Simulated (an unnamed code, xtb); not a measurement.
## C3H2Cl2O2: which of two isomers lies lower

Structure I is `O=C(O)/C(Cl)=C/Cl`, a singlet and structure II is `O=C(O)C=C(Cl)Cl`, a singlet. Both are isolated molecules in the gas phase, relaxed with PBE0-D3(BJ)/def2-SVP; the shapes shown needn't be the lowest conformers.

I (Å):

```xyz
9

C    -1.6086   -1.6503    1.6879
C    -0.3296   -1.2029    1.0650
C    -0.2189    0.0946    0.7362
Cl    0.9244   -2.3410    0.7987
Cl    1.1537    0.7903    0.0209
O    -2.5312   -0.9058    1.9033
O    -1.6236   -2.9480    1.9785
H    -2.4900   -3.1297    2.3740
H    -1.0588    0.7639    0.9348
```

II (Å):

```yaml
atoms:
  - { symbol: C, position_ang: [-1.4417, -1.6418, 1.9624] }
  - { symbol: C, position_ang: [-0.5325, -1.3247, 0.8453] }
  - { symbol: C, position_ang: [-0.1523, -0.0887, 0.4808] }
  - { symbol: Cl, position_ang: [-0.6440, 1.3575, 1.2353] }
  - { symbol: Cl, position_ang: [0.9180, 0.1337, -0.8479] }
  - { symbol: O, position_ang: [-1.9772, -0.8650, 2.7093] }
  - { symbol: O, position_ang: [-1.6097, -2.9714, 2.0515] }
  - { symbol: H, position_ang: [-2.2116, -3.1185, 2.7969] }
  - { symbol: H, position_ang: [-0.1404, -2.1657, 0.2727] }
```

Quicker runs give these differences E(II) − E(I): GFN2-xTB −7.21 kJ/mol; HF/STO-3G +7.43 kJ/mol (at GFN2-xTB geometries); r2SCAN-D4/def2-SVP +7.41 kJ/mol (at GFN2-xTB geometries).

Task: Estimate which is lower in electronic energy at CCSD(T)/def2-SVP + ΔMP2/def2-TZVPP, and by roughly how much.

Result: Too close to call at this level: CCSD(T)/def2-SVP + ΔMP2/def2-TZVPP gives E(II) − E(I) = +7.40 kJ/mol.

How the difference moves with the method:

```
                             level              geometry  E(II) − E(I) (kJ/mol)  departure from the last row (kJ/mol)  job, with rough time for the two
                          GFN2-xTB              GFN2-xTB                   −7.21                                −14.61                      optimisation
                         HF/STO-3G              GFN2-xTB                   +7.43                                 +0.02              single point, 0.74 s
                r2SCAN-D4/def2-SVP              GFN2-xTB                   +7.41                                 +0.01                 single point, 4 s
              PBE0-D3(BJ)/def2-SVP  PBE0-D3(BJ)/def2-SVP                   +8.25                                 +0.84                optimisation, 37 s
                       HF/def2-SVP  PBE0-D3(BJ)/def2-SVP                  +12.96                                 +5.56           part of the CCSD(T) run
                      MP2/def2-SVP  PBE0-D3(BJ)/def2-SVP                   +6.05                                 −1.35           part of the CCSD(T) run
                  CCSD(T)/def2-SVP  PBE0-D3(BJ)/def2-SVP                   +7.98                                 +0.58                      single point
CCSD(T)/def2-SVP + ΔMP2/def2-TZVPP  PBE0-D3(BJ)/def2-SVP                   +7.40                                                      single point, 65 s
```

As drawn, both hold the same kinds of bond in the same numbers.

GFN2-xTB puts the two in the other order. The largest departure from CCSD(T)/def2-SVP + ΔMP2/def2-TZVPP is that of GFN2-xTB, 14.61 kJ/mol. The last row adds to CCSD(T) the change of the MP2 difference between the two basis sets, here −0.58 kJ/mol.

With thermal terms from frequencies at re-optimised GFN2-xTB minima (ideal gas, soft modes damped towards free rotors, one conformer each, 298.15 K, 1 atm): on the last row, ΔE + ΔZPE = +7.88, ΔH = +7.73, ΔG = +8.05 kJ/mol.

The correlated steps freeze 15 core orbitals. Run with the unnamed code, xtb 6.7.1; the last row on 2 threads of Intel(R) Xeon(R) Processor @ 2.70GHz on a shared host.
